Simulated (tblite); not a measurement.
Species: C8H16N2.
Numbering: `[CH2:1]=[CH:2]/[C:3](=[N:4]\[NH2:5])[C:6]([CH3:7])([CH3:8])[CH2:9][CH3:10]` (hydrogens: H11, H12 on C1; H13 on C2; H14, H15 on N5; H16, H17, H18 on C7; H19, H20, H21 on C8; H22, H23 on C9; H24, H25, H26 on C10)

Computed geometry: GFN2-xTB, gas phase.

List the bond lengths, angles and torsions at this level.

```csv
bond,length (Å)
C1=C2,1.328
C2–C3,1.467
C3=N4,1.276
N4–N5,1.349
C3–C6,1.521
"C6–C7, C6–C8",1.534
C6–C9,1.539
C9–C10,1.524
C1–H11,1.078
C1–H12,1.078
C2–H13,1.084
N5–H14,1.021
N5–H15,1.011
C7–H16 and 5 like bonds,1.088
"C9–H22, C9–H23",1.091
"C10–H24, C10–H25, C10–H26",1.087
```

Bonds in one row agree within 0.01 Å and their mean is given. A selection of angles:
```csv
angle,degrees
C2–C1–H11,122.0
C2–C1–H12,121.7
H11–C1–H12,116.2
C1–C2–C3,124.8
C1–C2–H13,119.6
C3–C2–H13,115.6
C2–C3–N4,125.2
C2–C3–C6,118.2
N4–C3–C6,116.5
C3–N4–N5,123.3
N4–N5–H14,117.3
N4–N5–H15,110.6
H14–N5–H15,114.3
C3–C6–C7,107.7
C3–C6–C8,111.2
C3–C6–C9,109.9
C7–C6–C8,109.2
C7–C6–C9,108.5
C6–C7–H16,110.4
C6–C7–H18,110.8
H16–C7–H17,108.7
H16–C7–H18,108.3
C6–C9–C10,114.0
C6–C9–H22,107.9
C6–C9–H23,108.5
C10–C9–H22,108.6
H22–C9–H23,108.4
C9–C10–H24,111.4
C9–C10–H25,109.8
H24–C10–H25,108.1
H24–C10–H26,108.8
```

Torsions: C1–C2–C3–N4 45° (synclinal); C2–C3–N4–N5 -5° (synperiplanar); C2–C3–C6–C7 -93° (anticlinal); C3–C6–C9–C10 -65° (synclinal). The mirror-image conformer, all signs reversed, is as good.

Of the pairs four or more bonds apart, C1···H14 is among the closest relative to their van der Waals radii: 2.42 Å, 83 % of the sum of Bondi's values. N4 (C=N nitrogen) is bent (angle 123.3°). The C–C distances run from 1.328 Å (C1=C2, drawn double) to 1.539 Å (C6–C9, drawn single), a spread of 0.211 Å. N5 (nitrogen bonded to N and 2 H) is pyramidal (angles 117.3°, 114.3° and 110.6°, sum 342.2°, 0.27 Å off the plane of its three neighbours).

Point group: C1 (no symmetry element, even within 0.4 Å). Its lowest GFN2-xTB frequency is 7i cm⁻¹, too small to tell a flat minimum from a shallow saddle. One conformer, not necessarily the lowest (C1–C2–C3–N4 45°, C3–N4–N5–H 21° and 154°, C2–C3–C6–C7 -93°, C3–C6–C9–C10 -65°).

Wall-clock times with 26 atoms in the input: GFN2-xTB geometry optimisation, 0.75 s; GFN2-xTB harmonic vibrations run, 0.94 s. They ran on one thread of AMD EPYC 9R45. Each time covers all that its run computed. The hosts were shared with other jobs, which can slow a run.
